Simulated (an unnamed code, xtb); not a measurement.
# Ranking isomers of C5H3FO3

9 gas-phase structures of C5H3FO3, from a drawn sample of its isomers (lower ones may exist). Each was relaxed with GFN2-xTB; where two conformers were screened, the lower at r2SCAN-D4/def2-SVP is listed:

A. `O=CC1=C(F)COC1=O`, a singlet
B. `O=C(O)c1cocc1F`, a singlet
C. `O=C1C=C(F)C(=O)CO1`, a singlet
D. `O=C1C=C(O)C=C(F)O1`, a singlet
E. `O=C[C@]1(F)C=CC(=O)O1`, a singlet
F. `CC1=C(F)C(=O)OC1=O`, a singlet
G. `O=C1CC=C(F)C(=O)O1`, a singlet
H. `O=COc1ccc(F)o1`, a singlet
I. `C=CC1=C(F)OC(=O)O1`, a singlet

Make a reasoned guess at their ranking by r2SCAN-D4/def2-SVP single-point energy.

Calculated order at r2SCAN-D4/def2-SVP: F (0.0), D (17.4), G (28.1), B (53.8), A (80.0), C (81.4), E (95.9), I (109.4), H (112.4) kJ/mol. Less than 1 kcal/mol parts A and C; I and H, so the order within those pairs means little.

Energies above the lowest of each column, in kJ/mol; the last columns are at PBE0-D3(BJ)/def2-SVP geometries and were run for some of them only (a dash: not run or not comparable):

```
structure  GFN2-xTB  HF/STO-3G  r2SCAN-D4/def2-SVP  PBE0-D3(BJ)/def2-SVP  CCSD(T)/def2-SVP + ΔMP2/def2-TZVPP
        F      20.4        0.0                 0.0                   0.0                                 0.0
        D       0.0       64.8                17.4                  17.7                                33.6
        G      35.3       49.7                28.1                  25.8                                28.1
        B       1.9       58.7                53.8                  46.4                                52.5
        A      82.8       66.4                80.0                  76.0                                   –
        C      85.9       97.3                81.4                  80.9                                   –
        E     113.3       91.2                95.9                     –                                   –
        I      23.9       74.9               109.4                     –                                   –
        H      27.2       61.2               112.4                     –                                   –
```

CCSD(T)/def2-SVP + ΔMP2/def2-TZVPP puts F lowest of those it was run on; GFN2-xTB picks D. CCSD(T)/def2-SVP + ΔMP2/def2-TZVPP orders those it was run on as F (0.0), G (28.1), D (33.6), B (52.5) kJ/mol. Flexible structures stand in one conformer each, not always the lowest. Frequencies (GFN2-xTB) were run for B, D, F, G alone. ΔMP2 is the change of the MP2 energy from the smaller to the larger basis.

Over these structures GFN2-xTB departs from r2SCAN-D4/def2-SVP by 35.5 kJ/mol on average once a common shift is removed. The r2SCAN-D4/def2-SVP energy: about 1.6 s on a shared host (unnamed code, xtb 6.7.1).

Hardware for the timed runs behind this: 4 threads of Arm Neoverse V2. The machines were shared, and the unnamed code was a development build.
